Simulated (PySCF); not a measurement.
# Structure from NMR data

Molecular formula: C7H7FN2. Simulated spectra:

$^{1}$H NMR (500 MHz, computed): δ 9.31 (m, 1H), 7.10 (m, 1H), 1.82 (m, 1H), 1.70 (m, 2H), 1.24 (m, 2H).

$^{13}$C{$^{1}$H} NMR (computed): δ 172.2 (C), 172.2 (C), 143.3 (CH), 115.8 (CH), 19.9 (CH), 17.0 (CH2, 2C).

PySCF calculation with structure optimised with GFN2-xTB and σ from GIAO-PBE0/pcSseg-1; rapidly exchanging positions averaged, in vacuum, no relativistic terms, one conformer.

Referencing at the same level of theory: $^{1}$H (31.72 ppm), $^{13}$C (186.93 ppm) against TMS.

Q: Which of these isomers gave the spectra?
A. C=Cc1cnnc(C)c1F
B. Fc1cnnc(C2CC2)c1
C. C#Cc1cc(F)nn1CC

A: B. 

Rings plus π bonds: 5 (2 rings in the answer). 6 carbon signals for 7 carbons: some carbons are equivalent by symmetry or fast rotation. Carbon types of the structure: 2 × C, 3 × CH, 2 × CH2, which accounts for all hydrogens. δC 172.2: aromatic carbon bearing fluorine; an ipso carbon deshielded by its heteroatom. δC 172.2: substituted aromatic carbon next to a ring nitrogen. δC 143.3: aromatic CH next to a ring nitrogen; the adjacent pyridine-type nitrogen withdraws density from it. δC 115.8: aromatic CH. δH 9.31: hydrogen on an aromatic CH next to a ring nitrogen; ring current plus the neighbouring ring nitrogen.

The others: C=Cc1cnnc(C)c1F would give 7 carbon signals, not 6; C#Cc1cc(F)nn1CC would give 7 carbon signals, not 6.

Splittings by $^{19}$F in the carbon and heteronuclear signals aren't shown, as no couplings were computed. Shifts are as computed. Against solution values, carbons near 30 ppm lie about +3 ppm off and those near 130 ppm about +5 ppm. Of 1211 compounds with measured shifts, 218 miss one by over three times the rms of a fit or turn the order of signals round; such compounds aren't used in these exercises. No couplings were computed; multiplicities are counted from neighbouring protons, with m where these are inequivalent, close in shift, in a saturated or five-membered ring or joined by F or P, and br s for small geminal =CH2 splittings.

Run times: 3 timed runs behind this (PBE0/pcSseg-1 NMR shielding; inputs of 17 atoms) needed 41 s to 2.2 min of wall time each, on one thread of Arm Neoverse V1 (where recorded). Some hosts were shared with other jobs, which can slow a run.
